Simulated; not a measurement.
Series SnHX3: binding per atom (eV) at several levels, gas phase, relaxed structures. Core potentials for Sn in the def2 sets, no spin–orbit coupling. Binding counts from free atoms in the multiplicity of their measured ground term, without zero-point energy. A dash marks a value that wasn't run or was left out as unsound. The structures are stationary points that may keep the symmetry of their start. Correlated methods freeze inner cores and use unrestricted references for open shells.

| species | state | geometry | PBE-D4/def2-TZVP | r2SCAN-D4/def2-TZVP | PBE0-D4/def2-SVP | PBE0-D4/def2-TZVP | MP2/def2-TZVP |
| --- | --- | --- | --- | --- | --- | --- | --- |
| SnHBr3 | singlet | PBE0-D4/def2-SVP | 2.41 | 2.41 | 2.34 | 2.37 | 2.34 |
| SnHF3 | singlet | PBE0-D4/def2-TZVP | 3.36 | 3.29 | 3.09 | 3.19 | 3.31 |
| SnH(NCO)3 (C3HN3O3Sn) | singlet | r2SCAN-D4/def2-SVP | 5.31 | 5.00 | 5.05 | 5.01 | 5.03 |
| SnH(OMe)3 (C3H10O3Sn) | singlet | PBE-D4/def2-SVP | 3.83 | 3.75 | 3.74 | 3.73 | 3.66 |
| SnHEt3 (C6H16Sn) | singlet | r2SCAN-D4/def2-SVP | 3.88 | 3.84 | 3.87 | 3.85 | 3.72 |
| SnH(OtBu)3 (C12H28O3Sn) | singlet | PBE-D4/def2-SVP | 4.17 | 4.10 | 4.14 | 4.10 | – |
| SnH(NHtBu)3 (C12H31N3Sn) | singlet | PBE-D4/def2-SVP | 4.07 | 3.99 | 4.05 | 4.01 | – |

Task: Estimate the column for PBE-D4/def2-SVP.

Result: SnHBr3 2.39; SnHF3 3.28; SnH(NCO)3 (C3HN3O3Sn) 5.36; SnH(OMe)3 (C3H10O3Sn) 3.84; SnHEt3 (C6H16Sn) 3.90; SnH(OtBu)3 (C12H28O3Sn) 4.21; SnH(NHtBu)3 (C12H31N3Sn) 4.10.

Time and hardware: 83 timed runs behind this (inputs of 5 to 47 atoms) took 0.5 s to 2 min of wall time each (median 5.5 s), on 2 to 4 threads of various AMD EPYC, Arm Neoverse and Intel Xeon processors, plus one NVIDIA H100 GPU for 43 of the runs. The hosts and some GPUs were shared, and the program was a development build.
